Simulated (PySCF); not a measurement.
## 33S chemical shifts

Level of theory: NMR shieldings at PBE0/pcSseg-1/GIAO, geometry: GFN2-xTB, in PySCF (equivalent nuclei averaged, non-relativistic, one computed conformer, no solvent model).

Shieldings were converted by a linear fit to measured shifts: 33S: δ = 158.28 − 0.937σ (rms 33.3 ppm, 20 shifts vs sulfate, solution or neat liquid). A few per cent of atoms miss by over 2 rms, more outside the fitted compound classes.

Give the 33S shifts of `C#C[SiH2]S[C@@H]1CCS[SiH2]1`, `C=C[Si@@H](OC=O)SC`, `C#Cc1cc(C=C)cs1`, `C=C[Si@@H](O)SC`, `C=C[Si@H](S)OC`.

Answers


| compound | environment | δ (ppm) |
| --- | --- | --- |
| [CH:1]#[C:2][SiH2:3][S:4][C@@H:5]1[CH2:6][CH2:7][S:8][SiH2:9]1 | S4: sulfur bonded to C, Si | -437 |
| [CH:1]#[C:2][SiH2:3][S:4][C@@H:5]1[CH2:6][CH2:7][S:8][SiH2:9]1 | S8: sulfur bonded to C, Si, in a 5-membered ring | -452 |
| C=C[Si@@H](OC=O)SC | sulfur bonded to C, Si | -494 |
| C#Cc1cc(C=C)cs1 | aromatic ring sulfur | -68 |
| C=C[Si@@H](O)SC | sulfur bonded to C, Si | -459 |
| C=C[Si@H](S)OC | sulfur bonded to Si, H | -488 |

Run times: 5 timed runs behind this (PBE0/pcSseg-1 NMR shielding; inputs of 14 to 19 atoms) took 22 s to 2.6 min of wall time each (median 42 s), on one thread of various AMD EPYC, Arm Neoverse and Intel Xeon processors (where recorded). Some hosts were shared with other jobs, which can slow a run.
